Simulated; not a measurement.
Species: Sr, charge 0, multiplicity 1.

Wanted: ionisation energy to the doublet, in eV. Conventions: UHF or UKS for open shells; STO-3G and 3-21G all-electron and non-relativistic; spin-orbit terms left out; each state is the SCF solution reached for its charge and spin; def2 sets with scalar-relativistic core potentials past Kr.

```tsv
species	coefficient	E at B3LYP/STO-3G, Eh	E at wB97M-V/def2-TZVPD, Eh
charge 1, doublet	+1	-3100.48706	-30.41250
charge 0, singlet	-1	-3100.59270	-30.62385
```

 1 Eh = 27.2114 eV.

Problem. Work the quantity out at each level.

Solution. 
- B3LYP/STO-3G: the sum of coefficient times E is 0.10564 Eh, or 2.875 eV. Result: 2.87 eV.
- wB97M-V/def2-TZVPD: the sum of coefficient times E is 0.21135 Eh, or 5.751 eV. Result: 5.75 eV.

The program is a code for electronic structure.
